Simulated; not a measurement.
All-electron atom: Mn XXIII in 1s1.5 2s1 3d0.5 (fractional occupations, a model configuration).

Calculated with a radial shooting solver on a logarithmic mesh with Libxc functionals: scalar-relativistic Kohn-Sham, PBE, spin-polarised, spherical densities, finite nucleus; open shells are filled with parallel spins first; Fermi nuclear charge, rms radius 3.7057 fm.

Energy parts (hartree):
part                       energy
total                  -552.21963
kinetic                 560.96297
electron-nucleus      -1129.73646
Hartree                  30.51928
exchange-correlation    -13.96542

Orbitals (lengths in bohr, moments of r in powers of bohr; <r^-3> diverges for s and p1/2):
orbital  occ.  eigenvalue (hartree)  <r^-3>  <1/r>
1s up       1             -295.2853       -  25.23
1s down   0.5             -293.3042       -  25.17
2s up       1             -69.24992       -  6.079
3d up     0.5             -28.65309   31.40  2.585

The highest occupied level is 3d up at -779.69 eV. The electron density at the nucleus is 9933 e/bohr^3 (large components only). The density falls to 0.001 e/bohr^3 at r = 1.07 bohr.

The run behind this needed 0.06 s on one thread (processor not recorded).
